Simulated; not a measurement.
Results of a calculation; reference values are marked as such.
Os29+, configuration [Kr] 4d10 5p1 (not the ground configuration).

Code: a radial shooting solver on a logarithmic mesh with Libxc functionals. Model: scalar-relativistic Kohn-Sham, PBEsol, spin-polarised, spherical densities, finite nucleus; open shells are filled with parallel spins first (spin-orbit coupling, left out, can overturn this in heavy ions); Fermi nuclear charge, rms radius 5.4126 fm.

Energy parts (eV):
total: -458047.97
kinetic: 508727.32
electron-nucleus: -1084331.09
Hartree: 125471.13
exchange-correlation: -7915.33

Orbitals (lengths in bohr, moments of r in powers of bohr; <r^-3> diverges for s and p1/2):
| orbital | occ. | eigenvalue (eV) | <r> | <r^2> | <r^-3> | <r^4> |
|---|---|---|---|---|---|---|
| 1s up | 1 | -74855.00 | 0.01774 | 0.0004338 | - | 5.129e-07 |
| 1s down | 1 | -74854.67 | 0.01774 | 0.0004338 | - | 5.129e-07 |
| 2s up | 1 | -13903.56 | 0.07496 | 0.006653 | - | 0.00007650 |
| 2s down | 1 | -13903.39 | 0.07496 | 0.006653 | - | 0.00007650 |
| 2p up | 3 | -12244.88 | 0.06733 | 0.005540 | 21860 | 0.00006083 |
| 2p down | 3 | -12244.62 | 0.06733 | 0.005540 | 21860 | 0.00006083 |
| 3s up | 1 | -4044.653 | 0.1933 | 0.04271 | - | 0.002734 |
| 3s down | 1 | -4044.408 | 0.1933 | 0.04271 | - | 0.002734 |
| 3p up | 3 | -3556.909 | 0.1937 | 0.04347 | 4970 | 0.002943 |
| 3p down | 3 | -3556.633 | 0.1937 | 0.04347 | 4970 | 0.002943 |
| 3d up | 5 | -3013.578 | 0.1754 | 0.03595 | 628.7 | 0.002248 |
| 3d down | 5 | -3013.320 | 0.1754 | 0.03594 | 628.7 | 0.002248 |
| 4s up | 1 | -1589.712 | 0.4074 | 0.1866 | - | 0.04894 |
| 4s down | 1 | -1589.137 | 0.4073 | 0.1865 | - | 0.04883 |
| 4p up | 3 | -1417.412 | 0.4244 | 0.2037 | 1409 | 0.05916 |
| 4p down | 3 | -1416.759 | 0.4241 | 0.2035 | 1410 | 0.05896 |
| 4d up | 5 | -1209.641 | 0.4307 | 0.2122 | 168.3 | 0.06686 |
| 4d down | 5 | -1208.903 | 0.4303 | 0.2118 | 168.6 | 0.06652 |
| 5p up | 1 | -754.0159 | 0.7823 | 0.6840 | 516.8 | 0.6316 |
| 5p down | 0 | -750.3232 | 0.7813 | 0.6823 | 518.6 | 0.6285 |

The highest occupied level is 5p up at -754.02 eV. The spin density at the nucleus is -4.998 e/bohr^3 (1s -4.261, 2s 1.010, 3s 0.529, 4s -2.275). Summed over all electrons, <r^2> = 5.152 bohr^2, which gives a Langevin (diamagnetic) susceptibility term of -4.08 x 10^-6 cm^3/mol. Spin moment in Bohr magnetons: 1. The electron density at the nucleus is 1.786e+06 e/bohr^3 (large components only). The density falls to 0.001 e/bohr^3 at r = 1.51 bohr.

The calculation behind this needed 0.2 s of wall time on one thread (processor not recorded).
